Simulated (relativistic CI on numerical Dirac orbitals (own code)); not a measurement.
# Am²⁺: computed level list

These numbers are calculated, not measured: Dirac-Coulomb-Breit CI, orbitals from a KLI potential per configuration, QED by a radiative potential, valence Slater integrals scaled by 0.85, P86 correlation estimate, and configurations built on the next ion tied to the tabulated ionisation energy (semi-empirical) (own radial code, finite nucleus).

Configurations in the expansion (outside the closed core [Rn]): 5f⁷, 5f⁶6d, 5f⁶7s, 5f⁶7p, 5f⁶8s, 5f⁵7s², 5f⁶8p. Levels of other configurations are missing.

The lowest level is 5f⁷ ⁸S°7/2, with 85 % of that term; Hund's rules for 5f⁷ give ⁸S° with J = 7/2, in agreement.

| No. | Configuration | Term | J | E (cm⁻¹) | % | Next component (%) | jj configuration (%) |
| --- | --- | --- | --- | --- | --- | --- | --- |
| 1 | 5f⁷ | ⁸S° | 7/2 | 0.0 | 85 | 14 ⁶P° | 5f5/2^4 5f7/2^3 (36) |
| 2 | 5f⁷ | ⁶P° | 7/2 | 17821.1 | 24 | 20 ⁴D° | 5f7/2 (57) |
| 3 | 5f⁶(7F)6d | ⁸H | 3/2 | 19153.8 | 61 | 26 ⁶G | 5f5/2^6 6d3/2 (31) |
| 4 | 5f⁷ | ⁶P° | 5/2 | 19918.3 | 53 | 29 ⁶D° | 5f5/2^4 5f7/2^3 (41) |
| 5 | 5f⁷ | ⁶I° | 7/2 | 20860.7 | 55 | 24 ⁴H° | 5f5/2^5 5f7/2^2 (54) |
| 6 | 5f⁶(7F)6d | ⁸H | 5/2 | 21032.4 | 72 | 20 ⁶G | 5f5/2^5 5f7/2 6d3/2 (38) |
| 7 | 5f⁷ | ⁶P° | 3/2 | 21465.5 | 67 | 21 ⁶D° | 5f5/2^4 5f7/2^3 (45) |
| 8 | 5f⁶(7F)6d | ⁶P | 3/2 | 22068.0 | 36 | 23 ⁸D | 5f5/2^5 5f7/2 6d3/2 (43) |
| 9 | 5f⁷ | ⁶I° | 9/2 | 22134.4 | 65 | 19 ⁴H° | 5f5/2^5 5f7/2^2 (51) |
| 10 | 5f⁶(7F)6d | ⁸H | 7/2 | 23054.6 | 80 | 14 ⁶G | 5f5/2^4 5f7/2^2 6d3/2 (39) |
| 11 | 5f⁶(7F)7s | ⁸F | 1/2 | 23093.9 | 49 | 27 ⁶D | 5f5/2^6 7s (39) |
| 12 | 5f⁷ | ⁶I° | 17/2 | 23228.3 | 76 | 19 ⁴K° | 5f5/2^4 5f7/2^3 (38) |
| 13 | 5f⁷ | ⁶I° | 11/2 | 23441.9 | 79 | 12 ⁴H° | 5f5/2^4 5f7/2^3 (46) |
| 14 | 5f⁷ | ⁶I° | 13/2 | 24110.8 | 82 | 6 ⁴H° | 5f5/2^4 5f7/2^3 (42) |
| 15 | 5f⁷ | ⁶I° | 15/2 | 24296.8 | 85 | 10 ⁴K° | 5f5/2^4 5f7/2^3 (48) |
| 16 | 5f⁶(7F)6d | ⁸D | 5/2 | 24890.1 | 32 | 17 ⁶P | 5f5/2^4 5f7/2^2 6d3/2 (20) |
| 17 | 5f⁶(7F)6d | ⁸G | 1/2 | 24960.3 | 40 | 28 ⁶F | 5f5/2^5 5f7/2 6d3/2 (62) |
| 18 | 5f⁶(7F)6d | ⁸H | 9/2 | 25043.7 | 84 | 8 ⁶G | 5f5/2^4 5f7/2^2 6d3/2 (28) |
| 19 | 5f⁶(7F)7s | ⁸F | 3/2 | 25091.0 | 46 | 15 ⁶D | 5f5/2^5 5f7/2 7s (35) |
| 20 | 5f⁷ | ⁶D° | 9/2 | 25175.2 | 59 | 12 ⁴F° | 5f5/2^4 5f7/2^3 (60) |
| 21 | 5f⁶(7F)6d | ⁸G | 3/2 | 25899.1 | 29 | 19 ⁶F | 5f5/2^4 5f7/2^2 6d3/2 (36) |
| 22 | 5f⁶(7F)6d | ⁸H | 11/2 | 26972.7 | 83 | 7 ⁶H | 5f5/2^3 5f7/2^3 6d3/2 (26) |
| 23 | 5f⁶(7F)7s | ⁸F | 5/2 | 27160.2 | 29 | 24 5f⁶6d ⁸D | 5f5/2^4 5f7/2^2 7s (19) |
| 24 | 5f⁷ | ⁶D° | 7/2 | 27240.0 | 43 | 18 ⁴D° | 5f5/2^4 5f7/2^3 (38) |
| 25 | 5f⁶(7F)6d | ⁸F | 1/2 | 27597.7 | 26 | 21 ⁸G | 5f5/2^4 5f7/2^2 6d3/2 (35) |
| 26 | 5f⁶(7F)6d | ⁸D | 7/2 | 27657.7 | 33 | 22 ⁸F | 5f5/2^5 5f7/2 6d5/2 (30) |
| 27 | 5f⁶(7F)7s | ⁸F | 5/2 | 27952.6 | 32 | 31 5f⁶6d ⁸G | 5f5/2^4 5f7/2^2 7s (25) |
| 28 | 5f⁷ | ⁶D° | 1/2 | 28106.1 | 93 | 3 ⁴P° | 5f5/2^3 5f7/2^4 (44) |
| 29 | 5f⁶(7F)7s | ⁶F | 1/2 | 28220.0 | 30 | 22 5f⁶6d ⁸F | 5f5/2^5 5f7/2 7s (41) |
| 30 | 5f⁷ | ⁶D° | 5/2 | 28704.1 | 40 | 32 ⁶P° | 5f5/2^3 5f7/2^4 (39) |

Energies count from the lowest computed level; ° marks odd parity. Percentages are summed over parent terms; the parents shown are those of the largest component, closed shells are left out there. Filled j subshells are mostly left out of the jj labels.

The mean weight of the leading LS term, summed over parents, in these 30 levels is 56 %, and that of the leading jj configuration (from the same eigenvectors) 40 %, so LS coupling describes them better.

Configurations that consist of the next ion and one excited electron were tied to the tabulated ionisation energy; Rydberg ones are usually within 1,000 to 3,000 cm⁻¹ and the lowest ones within about 6,000 (9,000 in d shells), while levels on excited terms of the next ion carry the error of that term, and the other configurations can be misplaced by 10,000 cm⁻¹ or more. Rates follow the energies as ν³ (E1, M1) or ν⁵ (E2), so rates, branching and lifetimes can be off by large factors. The fine structure of a lone outer electron comes out too small, for d and f at times inverted, and misplaced configurations move strength between like terms.

LS names give the leading component of a level, which can be under half, so a name can repeat, a term be missing and a line seem to break the LS rules.

The run behind this took 25 s of wall time on one thread (processor not recorded).
